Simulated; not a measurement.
Ionisation ladder of californium, from Cf to Cf21+. Each ion is in the ground configuration listed by NIST, and IE = E(next ion) - E(this ion). All-electron calculation, scalar-relativistic Kohn-Sham, exchange-only LDA, spin-polarised, spherical densities, point nucleus; open shells are filled with parallel spins first (spin-orbit coupling, left out, can overturn this in heavy ions). Program: a radial shooting solver on a logarithmic mesh with Libxc functionals.

| species | configuration | IE, Delta-SCF (eV) | -e(HOMO) (eV) | HOMO | <r> HOMO (bohr) | IE, NIST (eV) | kind | error (eV) |
|---|---|---|---|---|---|---|---|---|
| Cf | [Rn] 5f10 7s2 | 5.464 | 1.616 | 5f down | 1.24 | 6.282 | exp. | -0.818 |
| Cf+ | [Rn] 5f10 7s1 | 12.124 | 8.014 | 5f down | 1.21 | 12.0 | semi-emp. | +0.124 |
| Cf2+ | [Rn] 5f10 | 22.523 | 15.672 | 5f down | 1.21 | 22.4 | semi-emp. | +0.123 |
| Cf3+ | [Rn] 5f9 | 37.236 | 29.579 | 5f down | 1.14 | 37.7 | semi-emp. | -0.464 |
| Cf4+ | [Rn] 5f8 | 53.320 | 45.023 | 5f down | 1.10 | 52 | theory | +1.420 |
| Cf5+ | [Rn] 5f7 | 75.814 | 66.714 | 5f up | 1.04 | 75 | theory | +0.814 |
| Cf6+ | [Rn] 5f6 | 94.571 | 84.987 | 5f up | 1.01 | 91 | theory | +3.571 |
| Cf7+ | [Rn] 5f5 | 114.24 | 104.22 | 5f up | 0.984 | 113 | theory | +1.3 |
| Cf8+ | [Rn] 5f4 | 141.67 | 124.33 | 5f up | 0.961 | 133 | theory | +8.7 |
| Cf9+ | [Hg] 5f7 6p2 | 143.34 | 132.97 | 5f up | 0.989 | 152 | theory | -8.7 |
| Cf10+ | [Hg] 5f6 6p2 | 164.60 | 153.83 | 5f up | 0.965 | 178 | theory | -13.4 |
| Cf11+ | [Hg] 5f5 6p2 | 186.61 | 175.48 | 5f up | 0.944 | 201 | theory | -14.4 |
| Cf12+ | [Hg] 5f4 6p2 | 209.35 | 195.66 | 6p up | 1.32 | 225 | theory | -15.6 |
| Cf13+ | [Hg] 5f3 6p2 | 223.09 | 214.79 | 6p up | 1.30 | 247 | theory | -23.9 |
| Cf14+ | [Hg] 5f3 6p1 | 240.05 | 231.74 | 6p up | 1.28 | 265 | theory | -25.0 |
| Cf15+ | [Hg] 5f3 | 272.55 | 260.30 | 5f up | 0.885 | 286 | theory | -13.5 |
| Cf16+ | [Hg] 5f2 | 297.50 | 284.96 | 5f up | 0.869 | 310 | theory | -12.5 |
| Cf17+ | [Hg] 5f1 | 323.03 | 310.21 | 5f up | 0.853 | 334 | theory | -11.0 |
| Cf18+ | [Hg] | 373.26 | 363.59 | 6s | 1.08 | 368 | theory | +5.3 |
| Cf19+ | [Xe] 4f14 5d10 6s1 | 395.49 | 385.68 | 6s up | 1.07 | 390 | theory | +5.5 |
| Cf20+ | [Xe] 4f14 5d10 | 540.58 | 525.76 | 5d | 0.717 | 536 | theory | +4.6 |
| Cf21+ | [Xe] 4f14 5d9 | 571.22 | 556.26 | 5d down | 0.710 | 566 | theory | +5.2 |

Reference values: NIST Atomic Spectra Database (exp. = measured, semi-emp. = semi-empirical, theory = theoretical value adopted there). Errors are taken from the NIST values before rounding. The ionisation energy per charge of the ion left behind rises most, in proportion, at Cf20+ ([Xe] 4f14 5d10), from 19.775 to 25.742 eV. Against the entries that are not theoretical the mean signed error is -3.2 % and the largest -13.0 %. Open shells are spherical and high-spin; term and fine-structure splittings are not resolved. Spin-orbit splitting is averaged out at the scalar-relativistic level.

Time and hardware: 23 timed runs behind this took 0.31 to 3.9 s of wall time each (median 0.37 s), on one thread (processor not recorded).
